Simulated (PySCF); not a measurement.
C$_{4}$H$_{9}$LiO, singlet, at a GFN2-xTB geometry (such geometries of metal compounds can be far from the true shape).

Input for PySCF:
```python
from pyscf import gto, scf, dft

mol = gto.Mole()
mol.atom = '''
    Li    0.952825    1.839100    1.901016
    O     0.432552    0.834893    0.863001
    C    -0.035026   -0.067605   -0.069881
    C     1.009963   -1.173501   -0.300873
    C    -1.341387   -0.709986    0.429250
    C    -0.307909    0.649476   -1.403933
    H     0.658894   -1.895049   -1.033882
    H     1.208243   -1.683966    0.639096
    H     1.936718   -0.725713   -0.653071
    H    -1.155500   -1.218008    1.373067
    H    -1.725533   -1.425014   -0.293488
    H    -2.084437    0.066966    0.595546
    H     0.611900    1.106872   -1.761945
    H    -1.045512    1.433593   -1.247299
    H    -0.677517   -0.046428   -2.152459
'''
mol.basis = '6-31g*'
mol.charge = 0
mol.spin = 0
mol.verbose = 4
mol.build()

mf = dft.RKS(mol)
mf.xc = 'pbe0'
mf = mf.density_fit(auxbasis='def2-universal-jkfit')
mf.kernel()
```

### Question
Give the dipole moment at the level DF-PBE0/6-31G* in PySCF.

### Answer
4.94 D

### Question
Give the nuclear repulsion energy at the level DF-PBE0/6-31G*.

### Answer
212.2935 Eh

### Question
Estimate the HOMO energy that DF-PBE0/6-31G* returns for this input.

### Answer
-5.72 eV

### Question
Predict the total energy from DF-PBE0/6-31G*.

### Answer
-240.319953 Ha

### Question
Estimate the Mulliken (on the basis functions themselves) charges in atom order that DF-PBE0/6-31G* returns for this input.

### Answer
Li1 0.49, O2 -0.67, C3 0.33, C4 -0.52, C5 -0.52, C6 -0.52, H7 0.15, H8 0.16, H9 0.16, H10 0.16, H11 0.15, H12 0.16, H13 0.16, H14 0.16, H15 0.15
